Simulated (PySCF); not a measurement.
Compound: C6H15PSi.
SMILES with atom numbers: `[SiH3:1][P:2]1[CH2:3][CH2:4][CH2:5][CH2:6][CH2:7][CH2:8]1`

Structure used (GFN2-xTB), in Å, numbered top down from 1:
```
atom  x, y, z in Å
Si1    3.184    0.115    0.421
P2     1.017    0.102    0.970
C3     0.423    1.365   -0.268
C4    -1.044    1.754   -0.074
C5    -1.933    0.598    0.380
C6    -1.864   -0.653   -0.504
C7    -0.967   -1.748    0.074
C8     0.524   -1.429    0.024
H9     3.818   -1.014    1.100
H10    3.455    0.001   -1.018
H11    3.748    1.378    0.896
H12    1.052    2.255   -0.168
H13    0.582    0.957   -1.271
H14   -1.110    2.542    0.680
H15   -1.426    2.165   -1.013
H16   -1.644    0.325    1.400
H17   -2.962    0.963    0.421
H18   -1.522   -0.387   -1.506
H19   -2.869   -1.069   -0.608
H20   -1.134   -2.672   -0.487
H21   -1.261   -1.933    1.110
H22    0.846   -1.327   -1.017
H23    1.080   -2.261    0.469
```

NICS = −σ at a ghost point: NICS(0) at the centroid of the ring atoms, NICS(1) 1 Å to either side along the normal of their mean plane, zz for the tensor component along that normal. Level: GIAO PBE0/pcSseg-1 (PySCF, non-relativistic, gas phase) on the GFN2-xTB geometry, one conformer.

Ring bond lengths (Å), with Mayer bond orders in brackets: P2–C3 1.866 (0.96), C3–C4 1.530 (1.01), C4–C5 1.528 (1.06), C5–C6 1.533 (1.00), C6–C7 1.530 (1.05), C7–C8 1.526 (1.03), C8–P2 1.866 (0.96).

Question: Give the NICS values of each ring in ppm.

Answer: 
```
                ring                                             type  NICS(0)  NICS(1), two faces  NICS(1)zz, two faces  rms pucker (Å)  centre to ring atoms, mean (Å)
P2–C3–C4–C5–C6–C7–C8  7-membered ring with P; formal bonds all single     -3.5         -2.6 / -3.6             3.4 / 3.2            0.40                            1.72
```

Question: What do they say, and how far can they be read as aromaticity?

Answer: 
- P2–C3–C4–C5–C6–C7–C8: mean NICS(1)zz 3.3 ppm, deshielded. C3, C4, C5, C6, C7, C8 have four or more neighbours, and the NICS criterion for π rings isn't applied.

Question: What is the mean of the two in-plane components of NICS at the second NICS(1) probe listed for ring P2–C3–C4–C5–C6–C7–C8, 1 Å off the ring?

Answer: The isotropic value is a third of the trace: (3 × -3.6 − (3.2))/2 = -7.0 ppm.

Question: How shielded are the nuclei of the rings and their hydrogens (means over atoms taken as equivalent)?

Answer: 
```tsv
atoms	environment	σ isotropic (ppm)
P2	three-coordinate phosphorus	462.1
C3 (×2)	sp3 carbon bound to phosphorus	155.0
C4 (×2)	ring CH2 carbon	154.0
C5 (×2)	ring CH2 carbon	156.9
H12 (×4)	methylene hydrogen	30.03
H14 (×4)	methylene hydrogen	29.92
H16 (×4)	methylene hydrogen	30.01
```

On an Arm Neoverse N1 with one thread, shared host, this took 84 s wall and 0.96 GiB of memory at its peak. This is the whole shielding run at PBE0/pcSseg-1, SCF included.
